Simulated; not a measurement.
`BN=CC` + H₂ → `BN=C` + CH₄ at 700 K and 1 bar (hydrogenolysis of a C–C bond).

Gas-phase electronic energies from the program, PBE0-D4/def2-TZVP geometries. CBS: MP2 limit from def2 TZ/QZ plus the TZ coupled-cluster correction, frozen cores. This one scheme is used for every species.

```json
{"species": "`BN=CC`", "CCSD(T)/CBS energy (Eh)": "-159.20986", "H − E (kJ/mol)": "272.3", "S (J/(mol·K))": "390.7"}
{"species": "H₂", "CCSD(T)/CBS energy (Eh)": "-1.17544", "H − E (kJ/mol)": "46.8", "S (J/(mol·K))": "155.3"}
{"species": "`BN=C`", "CCSD(T)/CBS energy (Eh)": "-119.93970", "H − E (kJ/mol)": "180.8", "S (J/(mol·K))": "320.8"}
{"species": "CH₄", "CCSD(T)/CBS energy (Eh)": "-40.46206", "H − E (kJ/mol)": "145.9", "S (J/(mol·K))": "224.0"}
```

H − E and S are ideal-gas, rigid-rotor, harmonic terms from PBE0-D4/def2-TZVP. For small species the MP2-based limit differs from directly extrapolated CCSD(T) by up to some mEh (0.8 for H₂); such offsets cancel only in part. 1 Eh = 2625.50 kJ/mol, R = 8.31446 J/(mol·K).

Task: By hand: ΔE, ΔH, ΔS and ΔG.

Result: ΔE = (-119.93970) + (-40.46206) − (-159.20986) − (-1.17544) = -0.01646 Eh = -43.2 kJ/mol. Δ(H − E) = 180.8 + 145.9 − 272.3 − 46.8 = 7.6, so ΔH = -35.6 kJ/mol. ΔS = 320.8 + 224.0 − 390.7 − 155.3 = -1.2 J/(mol·K). ΔG = -35.6 − 700 × (-1.2)/1000 = -34.8 kJ/mol.

Task: By hand: the equilibrium constant, and the temperature at which ΔG would vanish if ΔH and ΔS stayed fixed.

Result: log₁₀ K = −ΔG/(RT ln 10) = 2.6. ΔG = 0 at ΔH/ΔS = 29667 K, far beyond where these terms or the molecules hold.

The number of gas molecules stays the same, so ΔS is small and ΔH decides. A doubt of 5 kJ/mol in ΔE shifts log₁₀ K by 0.4 here. These are equilibria of isolated gas molecules and say nothing of rates. Largest T1 diagnostic: 0.016 (customary marks: 0.02 for closed shells, 0.045 for open ones).

Wall-clock times of runs on species here (2 to 10 atoms): PBE0-D4/def2-TZVP relaxation (4 runs), 0.15 to 18 s each; PBE0-D4/def2-TZVP vibrational analysis (4 runs), 0.15 s to 1.7 min each. They ran on 2 threads of Arm Neoverse V1 or Arm Neoverse V2 (where recorded). Some hosts were shared, so the times are rough. The program was a development build.
